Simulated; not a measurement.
Fr, 87 electrons, occupied as [Rn] 7p1 (not the ground configuration).

All-electron calculation, scalar-relativistic Kohn-Sham, SCAN, spin-polarised, spherical densities, finite nucleus; open shells are filled with parallel spins first (spin-orbit coupling, left out, can overturn this in heavy ions); meta-GGA in the generalised Kohn-Sham scheme; Fermi nuclear charge, rms radius 5.6951 fm. Program: a radial shooting solver on a logarithmic mesh with Libxc functionals.

Energy parts (hartree):
part                       energy
total                 -24252.0791
kinetic                27899.0614
electron-nucleus      -60892.5005
Hartree                 9170.7388
exchange-correlation    -429.3787

Orbitals (lengths in bohr, moments of r in powers of bohr):
orbital	occ.	eigenvalue (hartree)	<1/r>
1s up	1	-3727.310	111.3
1s down	1	-3727.310	111.3
2s up	1	-683.1641	26.23
2s down	1	-683.1640	26.23
2p up	3	-577.5538	22.51
2p down	3	-577.5537	22.51
3s up	1	-169.1063	9.710
3s down	1	-169.1063	9.710
3p up	3	-139.1973	8.644
3p down	3	-139.1973	8.644
3d up	5	-110.8810	8.060
3d down	5	-110.8809	8.060
4s up	1	-41.23468	4.206
4s down	1	-41.23464	4.206
4p up	3	-31.40397	3.751
4p down	3	-31.40394	3.751
4d up	5	-20.69408	3.382
4d down	5	-20.69402	3.382
4f up	7	-9.11363	3.018
4f down	7	-9.11355	3.018
5s down	1	-8.32851	1.832
5s up	1	-8.32848	1.832
5p down	3	-5.43308	1.586
5p up	3	-5.43299	1.586
5d up	5	-2.20950	1.272
5d down	5	-2.20938	1.273
6s up	1	-1.12742	0.7316
6s down	1	-1.12638	0.7310
6p up	3	-0.51849	0.5715
6p down	3	-0.51823	0.5713
7p up	1	-0.05026	0.1470

The highest occupied level is 7p up at -1.368 eV. The spin density at the nucleus is 1.1913 e/bohr^3 (1s -0.0129, 2s 0.0084, 3s 0.0390, 4s 0.0609, 5s 0.2317, 6s 0.8643). The density falls to 0.001 e/bohr^3 at r = 4.32 bohr. The electron density at the nucleus is 4.457e+06 e/bohr^3 (large components only). Spin moment in Bohr magnetons: 1. Summed over all electrons, <r^2> = 138.0 bohr^2, which gives a Langevin (diamagnetic) susceptibility term of -109 x 10^-6 cm^3/mol.

The run behind this took 0.37 s of wall time on one thread (processor not recorded).
